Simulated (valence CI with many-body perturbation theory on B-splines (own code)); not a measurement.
## Hyperfine factors and g values of Th VIII

Calculated by relativistic CI+MBPT: five valence electrons over a frozen Dirac-Fock core [Xe] 4f14 5d10, radial functions for each j: 9 s, 9 p, 8 d, 6 f, 3 g, 1 h, with the one-electron correlation potential Σ1 (screened to all orders), the two-electron term Σ2, the three-electron term Σ3, Breit, model QED; selected single and double excitations, second order for the rest, scaled by the run's own slope (own B-spline code, finite nucleus).

No measured levels were compared; by estimate levels hold to about 250 cm⁻¹ or 0.2 % of their energy and the worst to 1 %, as in measured heavy ions of charge 2 to 7; those with d or f electrons hold less well. Core correlation moves these levels by up to 13000 cm⁻¹, and in measured spectra 5 to 20 % of such shifts remained as error; rates that hang on mixing are uncertain with them. Among the levels kept, up to 530 cm⁻¹ of a level comes from second order outside the variational space, and about a tenth of that is noise between levels of different J, which matters for small intervals.

A/g_I is the dipole constant over the nuclear g factor μ/I (μ in nuclear magnetons, uniformly magnetised nucleus), B/Q the quadrupole constant per barn. Both hold the static response of the core; the bare values leave it out. Large factors of s and p1/2 electrons are usually good to 5 to 10 %; those of open d and f shells near neutrality can be off by tens of per cent, and small factors of p3/2, d and f electrons come from cancelling terms and can be off by a factor of two or in sign, in half-filled shells by more. B is blank for J = 1/2, where it vanishes, and for nearly pure S terms. Energies count from the lowest level.

Levels are named by their leading jj configuration (3d3/2^4 stands for four electrons in 3d with j = 3/2), which in mixed levels can hold well under half, so a name can repeat and another be missing. Letters in brackets count levels of one name in rising energy.

```csv
Level,E (eV),g,A/g_I (MHz),A/g_I bare,B/Q (MHz/b),B/Q bare
(6s^2 6p1/2^2 6p3/2) J=3/2,0.000,1.415,2940,2200,7600,6670
(6s^2 6p1/2 6p3/2^2) J=3/2,8.378,1.428,-7360,-7320,2520,2260
(6s^2 6p1/2 6p3/2^2) J=5/2,9.412,1.197,14100,12900,-271,-232
(6s^2 6p1/2 6p3/2^2) J=1/2,11.108,0.665,58800,55100,,
(5f5/2 6s^2 6p1/2^2) J=5/2,14.271,0.836,1010,1180,-863,-1090
(5f7/2 6s^2 6p1/2^2) J=7/2,15.304,1.149,219,434,-2020,-2300
(6s^2 6p3/2^3) J=3/2,19.601,1.285,3050,2530,-9860,-8730
(5f5/2 6s^2 6p1/2 6p3/2) J=7/2 [a],22.196,0.941,7240,6790,-2740,-2640
(5f5/2 6s^2 6p1/2 6p3/2) J=5/2 [a],22.367,0.924,1510,1510,-4980,-4570
(5f5/2 6s^2 6p1/2 6p3/2) J=3/2 [a],22.952,0.578,7840,7800,1560,1190
(5f7/2 6s^2 6p1/2 6p3/2) J=9/2 [a],23.118,1.129,3940,3730,2310,1620
(5f7/2 6s^2 6p1/2 6p3/2) J=7/2 [a],23.171,1.200,-2340,-2020,-434,-670
(5f7/2 6s^2 6p1/2 6p3/2) J=9/2 [b],23.434,1.194,-93.8,-4.30,8570,7150
(5f7/2 6s^2 6p1/2 6p3/2) J=5/2 [a],23.631,1.151,-5600,-5020,-3940,-3750
(5f5/2 6s^2 6p1/2 6p3/2) J=5/2 [b],24.014,1.075,2240,2200,-1210,-1070
(5f7/2 6s^2 6p1/2 6p3/2) J=7/2 [b],24.255,1.137,6510,6270,-4060,-3790
(5f7/2 6s^2 6p1/2 6p3/2) J=11/2,24.333,1.176,6070,5690,4740,3620
(5f5/2 6s^2 6p1/2 6p3/2) J=3/2 [b],24.570,1.055,-910,-536,-2560,-2210
(5f5/2 6s^2 6p1/2 6p3/2) J=1/2,24.771,0.308,-19400,-17200,,
(6s^2 6p1/2^2 6d3/2) J=3/2,24.838,0.811,-391,-510,-230,-530
(5f5/2 6s^2 6p1/2 6p3/2) J=7/2 [b],24.954,1.052,-3750,-3520,6130,5100
(5f7/2 6s^2 6p1/2 6p3/2) J=9/2 [c],25.015,1.050,7050,6610,2410,1770
(6s 6p1/2^2 6p3/2^2) J=5/2,25.586,1.446,30200,27700,1170,910
(5f7/2 6s^2 6p1/2 6p3/2) J=3/2,25.679,0.955,-11100,-9870,930,620
(5f7/2 6s^2 6p1/2 6p3/2) J=5/2 [b],25.731,0.967,9850,9600,2450,1910
(6s^2 6p1/2^2 6d5/2) J=5/2,27.904,1.254,12100,11100,4300,3570
(6s 6p1/2^2 6p3/2^2) J=1/2,29.207,2.231,179000,166000,,
(6s 6p1/2^2 6p3/2^2) J=3/2,29.339,1.167,-24200,-23000,-3350,-3050
(5f5/2 6s^2 6p3/2^2) J=5/2 [a],32.591,0.997,1330,1270,-6960,-6190
(5f5/2 6s^2 6p3/2^2) J=7/2,32.733,1.158,1240,1280,-2420,-2260
(5f5/2 6s^2 6p3/2^2) J=3/2,32.876,0.790,48.9,81.8,-911,-854
(5f7/2 6s^2 6p3/2^2) J=9/2,32.945,1.220,1250,1240,2370,1800
(5f7/2 6s^2 6p3/2^2) J=11/2,33.265,1.187,1590,1550,6750,5530
(6s^2 6p1/2 6p3/2 6d3/2) J=5/2 [a],33.419,0.967,10500,9640,-2040,-1960
(5f5/2 6s^2 6p3/2^2) J=9/2,33.472,1.040,1860,1690,3630,2920
(6s^2 6p1/2 6p3/2 6d3/2) J=3/2,33.491,0.941,7870,7130,-5920,-5220
(6s^2 6p1/2 6p3/2 6d3/2) J=1/2,33.578,0.355,17500,16400,,
(5f5/2 6s^2 6p3/2^2) J=1/2,33.637,0.355,-4220,-3180,,
(6s^2 6p1/2 6p3/2 6d5/2) J=3/2,34.212,1.474,17400,15900,-4750,-4250
(6s^2 6p1/2^2 7s) J=1/2,34.237,1.909,66200,62400,,
```

(1) Take the isotope of mass number 229, with I = 5/2, μ = 0.46 μN and Q = 3.11 b. What is the hyperfine structure of (6s^2 6p3/2^3) J=3/2?

Results:

(1) From the table A = 562 MHz, B = -30700 MHz. Shifts from the centre of gravity in MHz: F = 1: -24400, F = 2: 1240, F = 3: 16700, F = 4: -5570.

Run time: the run behind this took 13 min (wall time) on one thread of Intel Xeon at 2.3 GHz. The host was shared with other jobs.
